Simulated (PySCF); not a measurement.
Species: Cr2O6 started as a ring, charge 0, multiplicity 1, gas phase. Level: TPSSh-D3(BJ)/def2-SVP // r2SCAN-D4/def2-SVP (PySCF). The multiplicity was assumed; other spin states weren't computed. 1 Ha = 27.2114 eV.

Relaxed geometry of the parent:
```xyz
8

Cr     1.2872     0.0014    -0.0001
Cr    -1.2872    -0.0014     0.0001
O     -0.0013     1.2100     0.0022
O      0.0013    -1.2100    -0.0021
O      2.1683     0.0000     1.2748
O      2.1681     0.0046    -1.2752
O     -2.1681    -0.0046     1.2752
O     -2.1683    -0.0001    -1.2748
```

| state (all at the geometry of the parent) | total energy (Ha) |
|---|---|
| parent, N electrons | -2539.84458 |
| N − 1 electrons | -2539.41290 |
| N + 1 electrons | -2539.98767 |

The lowest singlet excitation (Tamm–Dancoff, same level and geometry) is 2.30 eV; the HOMO lies at -9.24 eV against the vacuum level. Excitations are Tamm–Dancoff values on a coarser integration grid. The basis has no diffuse functions, so Rydberg states are missing or too high.

Work out the vertical ionisation energy, the vertical electron affinity and the fundamental gap. How much is the lowest singlet exciton bound, and how far is −ε(HOMO) from the ionisation energy?

IE = E(N − 1) − E(N) = 0.43168 Ha = 11.75 eV. EA = E(N) − E(N + 1) = 0.14309 Ha = 3.89 eV. Both are measured against an electron at rest far away. Fundamental gap IE − EA = 7.86 eV. The basis has no diffuse functions, which puts the anion too high, so the affinity is too small and the gap too large. Exciton binding = fundamental gap − S1 = 7.86 − 2.30 = 5.56 eV for the lone molecule; screening in a film lowers it. IE − (−ε(HOMO)) = 11.75 − 9.24 = 2.51 eV, which is zero for the exact functional.
